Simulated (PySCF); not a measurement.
Identify the unknown among the candidates.

All candidates are C7H12O.

| technique | computed result |
| --- | --- |
| UV, first state | lowest singlet excitation: 6.81 eV (182 nm, f = 0.013) [TDDFT PBE0/def2-SVPD] |
| Dipole | 2.08 D [PBE0/def2-SVPD] |
| Rotational structure | rotational constants A, B, C: 5.403, 1.197, 1.052 GHz [PBE0-D3(BJ)/def2-SVP] |
| Polarisability | 82.8 au [PBE0/def2-SVPD] |

Electronic properties: PySCF, gas phase, density fitting. Levels stand in brackets. The structure is a single PBE0-D3(BJ)/def2-SVP conformer in the gas phase; no vibrational or solvent corrections.

Task: Which candidate is it?
A. `C=C1CC[C@@]1(C)OC`
B. `C1CC(C2COC2)C1`
C. `CO[C@H]1C=CCCC1`
D. `C=CC(=O)C(C)(C)C`

Result: B. It is `C1CC(C2COC2)C1`. Numbering: `[CH2:1]1[CH2:2][CH:3]([CH:4]2[CH2:5][O:6][CH2:7]2)[CH2:8]1`. Its formula, C7H12O, gives 2 degrees of unsaturation: 2 rings and 0 π bonds in the structure found. The optimised geometry has point group Cs and is an asymmetric top.

The others, at the same levels:
- `CO[C@H]1C=CCCC1` fails: its computed lowest singlet excitation is 6.29 eV (197 nm, f = 0.053) (against 6.81 eV), static isotropic polarisability is 86.8 au (against 82.8 au) and rotational constant A is 4.334 GHz (against 5.403 GHz).
- `C=C1CC[C@@]1(C)OC` fails: its computed lowest singlet excitation is 5.90 eV (210 nm, f = 0.001) (against 6.81 eV), static isotropic polarisability is 87.3 au (against 82.8 au) and rotational constant A is 2.549 GHz (against 5.403 GHz).
- `C=CC(=O)C(C)(C)C` fails: its computed lowest singlet excitation is 3.62 eV (343 nm, f = 0.000) (against 6.81 eV), static isotropic polarisability is 89.0 au (against 82.8 au) and rotational constant A is 3.144 GHz (against 5.403 GHz).

Each candidate is one conformer, not necessarily the lowest. Dipoles, sizes and rotational constants follow the conformer. The torsions of the flexible species, by atom-mapped SMILES:
- `[CH2:1]1[CH2:2][CH:3]([CH:4]2[CH2:5][O:6][CH2:7]2)[CH2:8]1`: C2–C3–C4–C5 -176°
- `[CH2:1]=[C:2]1[CH2:3][CH2:4][C@@:5]1([CH3:6])[O:7][CH3:8]`: C4–C5–O7–C8 162°
- `[CH2:1]=[CH:2][C:3](=[O:4])[C:5]([CH3:6])([CH3:7])[CH3:8]`: C1–C2–C3–O4 -1°, C2–C3–C5–C6 61°

The conformers of `CO[C@H]1C=CCCC1` aren't listed.

Wall-clock times with 20 atoms in the input: PBE0-D3(BJ)/def2-SVP geometry optimisation (4 runs), 60 s to 2.7 min each; TDDFT PBE0/def2-SVPD (4 runs), 75 s to 5.8 min each. They ran on one thread of Arm Neoverse V1 (where recorded). Each time covers all that its run computed. Some hosts were shared with other jobs, which can slow a run.
